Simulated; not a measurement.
Consider the ligand exchange at the Si–C bond: `[SiH3]CC[SiH3]` + `OC1=CS1` → `[SiH3]OC1=CS1` + `CC[SiH3]`.

Isolated molecules relaxed with PBE0-D4/def2-TZVP; ΔE leaves out vibrations. CBS: MP2 limit from def2 TZ/QZ plus the TZ coupled-cluster correction, frozen cores. DFT in def2-TZVPP. Each species was taken in one conformer, which may not be the lowest.

```json
{"level": "ωB97M-V", "ΔE (kJ/mol)": "-97.8"}
{"level": "B2PLYP", "ΔE (kJ/mol)": "-105.7"}
{"level": "HF/def2-TZVPP", "ΔE (kJ/mol)": "-116.4"}
{"level": "MP2/def2-QZVPP", "ΔE (kJ/mol)": "-104.9"}
{"level": "SCS-MP2/def2-QZVPP", "ΔE (kJ/mol)": "-107.9"}
{"level": "HF/CBS(def2)", "ΔE (kJ/mol)": "-117.7"}
{"level": "MP2/CBS(def2)", "ΔE (kJ/mol)": "-104.6"}
{"level": "CCSD/CBS(def2)", "ΔE (kJ/mol)": "-102.6"}
```

Task: What does CCSD(T)/CBS give? (An estimate is asked.)

Result: Computed: -101.3 kJ/mol. The listed levels differ from it by 3.5, -4.4, -15.1, -3.6, -6.6, -16.4, -3.3, -1.3 kJ/mol.

Largest T1 diagnostic among the species: 0.013.

In def2-TZVPP, CCSD(T) changes the Hartree–Fock value by +15.4 kJ/mol (the triples alone add +1.3 kJ/mol) and MP2 changes it by +12.1 kJ/mol.

CCSD(T)/CBS has its own doubt, a few kJ/mol and more with outer-core shells, so smaller differences from it don't rank the levels.

Wall times of runs on species here (6 to 14 atoms): PBE0-D4/def2-TZVPP single point (4 runs), 2.2 to 2.9 s each on 2 to 4 threads; PBE0-D4/def2-TZVP vibrational analysis (2 runs), 61 s to 1.7 min each on 2 threads. They ran on AMD EPYC 7B13 or Arm Neoverse V1 (where recorded). Some hosts were shared with other jobs. The program was a development build.
